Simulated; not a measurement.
The americium ion Am35+, 60 electrons, occupied as [Kr] 4d10 4f14 (the NIST ground configuration). Method: Dirac Kohn-Sham, PBE, spin-unpolarised, spherical densities, finite nucleus; Fermi nuclear charge, rms radius 5.9048 fm; computed with a radial shooting solver on a logarithmic mesh with Libxc functionals.

X-ray form factor f0, the Fourier transform of the density (f0(0) = 60):

sin(theta)/lambda (1/angstrom)  f0 (electrons)
0.05                                    59.922
0.1                                     59.689
0.15                                    59.304
0.2                                     58.770
0.25                                    58.095
0.3                                     57.284
0.4                                     55.296
0.5                                     52.888
0.6                                     50.155
0.8                                     44.117
1                                       37.949
1.25                                    30.948
1.5                                     25.317
2                                       18.286

Run time: the run behind this took 0.16 s of wall time on one thread of Arm Neoverse N1. The host was shared with other jobs, which can slow a run.
